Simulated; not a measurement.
Geometry optimisation, DFT r2SCAN-D3(BJ), scalar-relativistic, plane waves, PAW.

Input file:

```yaml
crystal:
  lattice:
    - [7.576985, 0.0, 0.0]
    - [0.0, 7.576985, 0.0]
    - [0.0, 0.0, 7.576985]
  atoms:
    - { symbol: O, position: [0.985478, 0.112306, 0.7345226] }
    - { symbol: C, position: [0.8564068, 0.1931053, 0.8271512] }
    - { symbol: O, position: [0.8563718, 0.3473799, 0.8696215] }
    - { symbol: H, position: [1.0746382, 0.2030056, 0.7108523] }
    - { symbol: H, position: [0.7521478, 0.0975759, 0.8577274] }
    - { symbol: O, position: [0.37207, 0.203381, 0.2122609] }
    - { symbol: C, position: [0.5081929, 0.1296698, 0.3006079] }
    - { symbol: O, position: [0.5271819, -0.0271398, 0.3261921] }
    - { symbol: H, position: [0.2960401, 0.1053754, 0.1755104] }
    - { symbol: H, position: [0.5983918, 0.2335692, 0.3453267] }
    - { symbol: O, position: [0.3874277, 0.7412292, 1.0354589] }
    - { symbol: C, position: [0.2546794, 0.8409488, 0.9706371] }
    - { symbol: O, position: [0.257488, 0.9180662, 0.8304609] }
    - { symbol: H, position: [0.4818298, 0.7455676, 0.9471092] }
    - { symbol: H, position: [0.1444851, 0.841138, 1.0643808] }
    - { symbol: C, position: [1.0556947, 0.4761148, 0.2903482] }
    - { symbol: C, position: [0.9066475, 0.3828168, 0.3013917] }
    - { symbol: H, position: [1.0742008, 0.5974004, 0.364136] }
    - { symbol: H, position: [1.1645169, 0.4345319, 0.2071262] }
    - { symbol: H, position: [0.7978254, 0.4243997, 0.3846137] }
    - { symbol: H, position: [0.8881414, 0.2615312, 0.227604] }
    - { symbol: C, position: [0.3955867, 0.374357, 0.8531116] }
    - { symbol: C, position: [0.2497203, 0.438896, 0.7782831] }
    - { symbol: H, position: [0.5124143, 0.3437926, 0.7762063] }
    - { symbol: H, position: [0.4033699, 0.3497871, 0.9939414] }
    - { symbol: H, position: [0.2419371, 0.4634658, 0.6374533] }
    - { symbol: H, position: [0.1328928, 0.4694604, 0.8551885] }
    - { symbol: C, position: [0.4770117, 0.6754569, 0.6367626] }
    - { symbol: C, position: [0.361104, 0.7665372, 0.5402673] }
    - { symbol: H, position: [0.5784231, 0.7407009, 0.7139393] }
    - { symbol: H, position: [0.4746179, 0.5324047, 0.6420201] }
    - { symbol: H, position: [0.3634978, 0.9095894, 0.5350099] }
    - { symbol: H, position: [0.2596926, 0.7012932, 0.4630906] }
basis:
  ecutwfc: 500.0
kpoints:
  mp_grid: { grid: [1, 1, 1] }
hamiltonian:
  xc: r2scan
  dispersion: d3bj
scf:
  occupations: { method: fermi_dirac, width: 0.02 }
  lower_state_search: "off"
relax:
  f_tol: 0.3
  max_steps: 15
  adjacent_minimum: "off"
```

Command:

```bash
$ dft run input.yaml --threads 1 --pin off --max-ram 3072MiB --backend cpu --events-out ev --progress --plain --runs-dir out
```

Task: Where does it end, and by what steps?

Result: It did not converge within its limit. Limits of this set-up: coarse k mesh. After 14 steps the energy has fallen by 2.626 eV; O8 moved furthest, 1.38 Å.

```tsv
step	energy less start (eV)	largest force component (eV/Å)	accepted
0	0.0000	1.759	yes
1	-0.6675	0.786	yes
2	-1.0679	0.956	yes
3	-1.3504	0.955	yes
4	-1.5561	1.554	yes
5	-1.7351	1.525	yes
6	-1.8935	1.095	yes
7	-2.0287	0.834	yes
8	-2.1481	0.472	yes
9	-2.2240	0.374	yes
10	-2.2913	0.584	yes
11	-2.3946	0.704	yes
12	-2.4930	0.558	yes
13	-2.5581	0.519	yes
14	-2.6255	0.346	yes
```

```xyz
33
Lattice="7.5770 0.0000 0.0000 0.0000 7.5770 0.0000 0.0000 0.0000 7.5770" Properties=species:S:1:pos:R:3
O 7.055 0.265 6.053
C 5.975 0.996 6.319
O 5.966 2.062 6.885
H 7.852 0.694 6.429
H 5.074 0.476 5.945
O 3.223 1.242 1.724
C 4.371 0.637 1.921
O 4.758 -0.359 1.329
H 2.736 0.780 0.974
H 4.955 1.126 2.708
O 2.851 5.614 8.100
C 1.868 6.296 7.579
O 1.859 7.520 7.458
H 3.601 6.244 8.361
H 1.056 5.649 7.209
C 7.863 4.091 2.274
C 6.848 3.241 2.193
H 7.726 5.091 2.669
H 8.866 3.812 1.966
H 5.848 3.521 2.512
H 6.979 2.242 1.794
C 2.624 2.679 6.087
C 1.439 2.945 5.553
H 3.416 2.225 5.501
H 2.877 2.936 7.109
H 1.213 2.711 4.519
H 0.648 3.420 6.122
C 4.163 5.596 4.831
C 3.200 6.319 4.277
H 4.686 5.910 5.727
H 4.461 4.640 4.420
H 2.881 7.270 4.692
H 2.678 5.972 3.392
```

Time of the run: 5.1 min on 1 thread of AMD EPYC 9R14 (Zen 4) (shared host), peak memory 1.3 GiB.
